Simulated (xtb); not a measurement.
H₉Si₄, charge +1, singlet, geometry from GFN2-xTB (a state made from the parent by changing its charge); GFN0-xTB (xtb).

Input for xtb:
```
$ xtb mol.xyz --gfn 0 --chrg 1 --grad --json

# file mol.xyz
13

Si     3.03702902     1.31239120    -0.19925029
Si     0.84509366     0.39877702    -0.35013672
Si    -0.93482766    -0.58266511     0.87048145
Si    -2.92199463    -1.12710971    -0.29503311
H      3.67388131     1.35043424    -1.52102449
H      3.78758058     0.44738531     0.71649566
H      2.87759956     2.66315328     0.34979423
H      0.45498205     0.49349356    -1.76963869
H     -0.21494122    -1.71375730     1.48899980
H     -1.06921488     0.40776614     1.95713409
H     -3.85488053    -1.75467182     0.63511184
H     -3.45839870     0.12027811    -0.83976795
H     -2.55081353    -2.03358904    -1.38196322
```

Q: Write the output that xtb gives for this input, abridged.

A: 
```
   ID    Z sym.   atoms
    1   14 Si     1-4
    2    1 H      5-13

           -------------------------------------------------
          |                Calculation Setup                |
           -------------------------------------------------

           -------------------------------------------------
          |                 G F N 0 - x T B                 |
           -------------------------------------------------

          ...................................................
          :                      SETUP                      :
          :.................................................:
          :  # basis functions                  58          :
          :  # atomic orbitals                  54          :
          :  # shells                           30          :
          :  # electrons                        24          :
          :  electronic temp.          300.0000000     K    :
          :  accuracy                    1.0000000          :
          :  -> integral cutoff          0.2500000E+02      :
          :  -> integral neglect         0.1000000E-07      :
          ...................................................

         :::::::::::::::::::::::::::::::::::::::::::::::::::::
         ::                     SUMMARY                     ::
         :::::::::::::::::::::::::::::::::::::::::::::::::::::
         :: total energy             -10.607489421976 Eh    ::
         :: gradient norm              0.036505285002 Eh/a0 ::
         :: HOMO-LUMO gap              1.232413461719 eV    ::
         ::.................................................::
         :: H0 energy                -11.947847520628 Eh    ::
         :: repulsion energy           0.119438279918 Eh    ::
         :: electrostat energy         1.224018247858 Eh    ::
         :: -> Gsolv                   0.000000000000 Eh    ::
         ::    -> Gsasa                0.000000000000 Eh    ::
         ::    -> Gshift               0.000000000000 Eh    ::
         :: dispersion energy         -0.003098429124 Eh    ::
         :: short-range corr.          0.000000000000 Eh    ::
         :: add. restraining           0.000000000000 Eh    ::
         :: total charge               1.000000000000 e     ::
         :::::::::::::::::::::::::::::::::::::::::::::::::::::

           -------------------------------------------------
          |                Property Printout                |
           -------------------------------------------------

    * Orbital Energies and Occupations

         #    Occupation            Energy/Eh            Energy/eV
      -------------------------------------------------------------
         1        2.0000           -0.6447632             -17.5449
         2        2.0000           -0.6299153             -17.1409
         3        2.0000           -0.6002952             -16.3349
         4        2.0000           -0.5563711             -15.1396
         5        2.0000           -0.4785313             -13.0215
         6        2.0000           -0.4771191             -12.9831
         7        2.0000           -0.4769763             -12.9792
         8        2.0000           -0.4764277             -12.9643
         9        2.0000           -0.4720515             -12.8452
        10        2.0000           -0.4163822             -11.3303
        11        2.0000           -0.3858130             -10.4985
        12        2.0000           -0.3592781              -9.7765 (HOMO)
        13                         -0.3139877              -8.5440 (LUMO)
        14                         -0.2864990              -7.7960
        15                         -0.2583060              -7.0289
        16                         -0.2543403              -6.9210
        17                         -0.2465625              -6.7093
        18                         -0.2432360              -6.6188
        19                         -0.2367505              -6.4423
        20                         -0.2247889              -6.1168
        21                         -0.2212579              -6.0207
        22                         -0.1961104              -5.3364
        23                         -0.1619081              -4.4057
       ...                                ...                  ...
        54                          1.6845113              45.8379
      -------------------------------------------------------------
                  HL-Gap            0.0452904 Eh            1.2324 eV
             Fermi-level            0.0000000 Eh            0.0000 eV

     #   Z          covCN         q      C6AA      α(0)
     1  14 Si       3.668     0.393   141.256    21.982
     2  14 Si       2.751     0.295   209.496    31.026
     3  14 Si       3.671     0.302   144.521    22.234
     4  14 Si       3.678     0.393   141.221    21.975
     5   1 H        0.917    -0.027     3.582     2.960
     6   1 H        0.918    -0.039     3.832     3.062
     7   1 H        0.917    -0.037     3.786     3.043
     8   1 H        0.915    -0.066     4.503     3.319
     9   1 H        0.914    -0.051     4.121     3.175
    10   1 H        0.915    -0.051     4.130     3.179
    11   1 H        0.919    -0.027     3.572     2.956
    12   1 H        0.918    -0.042     3.903     3.090
    13   1 H        0.918    -0.042     3.913     3.094

 Mol. C6AA /au·bohr⁶  :       4595.426867
 Mol. C8AA /au·bohr⁸  :     235777.895375
 Mol. α(0) /au        :        125.095872

Wiberg/Mayer (AO) data.
largest (>0.10) Wiberg bond orders for each atom

 ---------------------------------------------------------------------------
     #   Z sym  total        # sym  WBO       # sym  WBO       # sym  WBO
 ---------------------------------------------------------------------------
     1  14 Si   3.680 --     2 Si   0.944     5 H    0.864     6 H    0.863
                             7 H    0.862
     2  14 Si   3.036 --     3 Si   0.946     1 Si   0.944     8 H    0.850
     3  14 Si   3.840 --     4 Si   0.972     2 Si   0.946    10 H    0.834
                             9 H    0.833
     4  14 Si   3.724 --     3 Si   0.972    13 H    0.865    12 H    0.865
                            11 H    0.865
     5   1 H    0.914 --     1 Si   0.864
     6   1 H    0.915 --     1 Si   0.863
     7   1 H    0.915 --     1 Si   0.862
     8   1 H    0.950 --     2 Si   0.850
     9   1 H    0.924 --     3 Si   0.833
    10   1 H    0.924 --     3 Si   0.834
    11   1 H    0.916 --     4 Si   0.865
    12   1 H    0.915 --     4 Si   0.865
    13   1 H    0.915 --     4 Si   0.865
 ---------------------------------------------------------------------------

Topologies differ in total number of bonds
Writing topology from bond orders to xtbtopo.mol

 dipole moment from electron density (au)
     X       Y       Z
   0.9819   0.4678  -0.4183  total (Debye):    2.962

           -------------------------------------------------
          | TOTAL ENERGY              -10.607489421976 Eh   |
          | GRADIENT NORM               0.036505285002 Eh/α |
          | HOMO-LUMO GAP               1.232413461719 eV   |
           -------------------------------------------------

normal termination of xtb
```
